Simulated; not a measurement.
Series SnMe3X: PBE0-D4/def2-TZVP single points on relaxed structures, gas phase. Core potentials for Sn, no spin–orbit coupling. Binding counts from free atoms in the multiplicity of their measured ground term, without zero-point energy. The structures are stationary points that may keep the symmetry of their start. Remarks come from the PBE and PBE0 runs and from stability tests at other levels; not every state was tested. HOMO above LUMO (over both spins in singlets and doublets, within one spin in higher multiplets; at PBE or PBE0), or a gap under 0.15 eV within one spin, warns that the state may not be the lowest or that an electron is smeared out.

```csv
species,atoms,state,geometry,HOMO (eV),LUMO (eV),gap (eV),vertical IE (eV),vertical triplet (eV),binding per atom (eV),point group (within 0.1 Å),remarks
Sn(SH)Me3 (C3H10SSn),15,singlet,PBE-D4/def2-SVP,-6.80,0.01,6.80,8.74,5.09,3.60,–,–
Sn(NH2)Me3 (C3H11NSn),16,singlet,PBE0-D4/def2-SVP,-6.72,0.34,7.07,8.65,5.18,3.64,–,–
Sn(OAc)Me3 (C5H12O2Sn),20,singlet,r2SCAN-D4/def2-SVP,-7.51,0.29,7.80,9.21,5.42,4.05,–,gap within one spin near zero at PBE or PBE0 (triplet)
Sn(NMe2)Me3 (C5H15NSn),22,singlet,PBE0-D4/def2-SVP,-5.60,0.41,6.01,7.33,4.69,3.78,–,–
SnMe3(OiPr) (C6H16OSn),24,singlet,r2SCAN-D4/def2-SVP,-6.94,0.27,7.21,8.63,5.76,3.91,–,–
Sn(tBu)Me3 (C7H18Sn),26,singlet,PBE-D4/def2-SVP,-6.66,0.37,7.03,8.26,5.62,3.92,C3,–
```

The gap (eV) runs from 6.01 (Sn(NMe2)Me3) to 7.80 (Sn(OAc)Me3). The vertical IE (eV) runs from 7.33 (Sn(NMe2)Me3) to 9.21 (Sn(OAc)Me3). The vertical triplet (eV) runs from 4.69 (Sn(NMe2)Me3) to 5.76 (SnMe3(OiPr)).

Cost: 26 of the runs behind this (inputs of 15 to 26 atoms) needed 2.4 to 94 s of wall time each (median 11 s), on 2 to 4 threads of various AMD EPYC, Arm Neoverse and Intel Xeon processors, plus one NVIDIA H100 GPU for 14 of the runs. The hosts and some GPUs were shared, and the program was a development build.
